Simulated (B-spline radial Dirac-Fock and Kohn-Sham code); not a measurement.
**Magnetic form factor of the 5f shell of Bk³⁺**

System: the Bk³⁺ ion, configuration [Rn] 5f8.

Input file task.json (cfg lists n, l and occupation; rrms is the nuclear radius in fm):

```json
{"items": [{
  "Z": 97,
  "q": 3,
  "cfg": [[1, 0, 2], [2, 0, 2], [2, 1, 6], [3, 0, 2], [3, 1, 6], [3, 2, 10], [4, 0, 2], [4, 1, 6], [4, 2, 10], [4, 3, 14], [5, 0, 2], [5, 1, 6], [5, 2, 10], [5, 3, 8], [6, 0, 2], [6, 1, 6]],
  "A": 247,
  "rrms": 5.8153,
  "do": ["scatter"],
  "s": [0.0, 0.05, 0.1, 0.15, 0.2, 0.25, 0.3, 0.35, 0.4, 0.45, 0.5, 0.6, 0.7, 0.8, 0.9, 1.0, 1.1, 1.2, 1.4, 1.6, 1.8, 2.0, 2.5, 3.0, 3.5, 4.0, 5.0, 6.0],
  "pz": [0, 0.1, 0.2, 0.3, 0.4, 0.5, 0.6, 0.8, 1.0, 1.2, 1.4, 1.6, 1.8, 2.0, 2.5, 3.0, 4.0, 5.0, 7.0, 10.0, 15.0, 20.0, 30.0, 40.0, 60.0, 100.0],
  "hv_scatter": [1000, 2000, 10000, 30000, 50000, 100000, 500000, 1000000]
}]}
```

Run with: `python xray_run.py task.json out`

Level of theory: configuration-average Dirac-Fock orbitals; a radial atomic solver. ⟨j_K⟩ is the integral of the 5f radial density with the spherical Bessel function j_K(4πsr), s = sin θ/λ.

Hund's rules give S = 3, L = 3, J = 6 for 5f8, so g = 1.500, and the dipole approximation is F = ⟨j0⟩ + C₂⟨j2⟩ with C₂ = (2 − g)/g = 0.333.

| s (Å⁻¹) | ⟨j0⟩ | ⟨j2⟩ | ⟨j4⟩ | ⟨j6⟩ | F (dipole) |
| --- | --- | --- | --- | --- | --- |
| 0 | 1.0000 | 0.0000 | 0.0000 | 0.0000 | 1.0000 |
| 0.05 | 0.9713 | 0.0114 | 0.0001 | 0.0000 | 0.9751 |
| 0.1 | 0.8909 | 0.0424 | 0.0009 | 0.0000 | 0.9051 |
| 0.15 | 0.7734 | 0.0849 | 0.0040 | 0.0002 | 0.8017 |
| 0.2 | 0.6370 | 0.1295 | 0.0107 | 0.0007 | 0.6802 |
| 0.25 | 0.4988 | 0.1681 | 0.0212 | 0.0020 | 0.5548 |
| 0.3 | 0.3709 | 0.1960 | 0.0348 | 0.0046 | 0.4363 |
| 0.35 | 0.2608 | 0.2115 | 0.0499 | 0.0085 | 0.3313 |
| 0.4 | 0.1712 | 0.2153 | 0.0651 | 0.0137 | 0.2430 |
| 0.45 | 0.1021 | 0.2091 | 0.0790 | 0.0200 | 0.1718 |
| 0.5 | 0.0515 | 0.1956 | 0.0906 | 0.0269 | 0.1167 |
| 0.6 | -0.0055 | 0.1557 | 0.1052 | 0.0411 | 0.0464 |
| 0.7 | -0.0228 | 0.1111 | 0.1082 | 0.0534 | 0.0143 |
| 0.8 | -0.0192 | 0.0711 | 0.1018 | 0.0620 | 0.0045 |
| 0.9 | -0.0075 | 0.0399 | 0.0894 | 0.0665 | 0.0058 |
| 1 | 0.0053 | 0.0182 | 0.0740 | 0.0670 | 0.0113 |
| 1.1 | 0.0155 | 0.0048 | 0.0580 | 0.0642 | 0.0171 |
| 1.2 | 0.0222 | -0.0021 | 0.0431 | 0.0590 | 0.0215 |
| 1.4 | 0.0257 | -0.0038 | 0.0197 | 0.0449 | 0.0244 |
| 1.6 | 0.0211 | 0.0014 | 0.0059 | 0.0301 | 0.0216 |

Radial moments of the shell: ⟨r²⟩ = 1.583, ⟨r⁴⟩ = 4.935, ⟨r⁶⟩ = 28.06 in powers of bohr.

Values without a named source are computed, but for edge energies of neutral atoms, which are taken from tables.
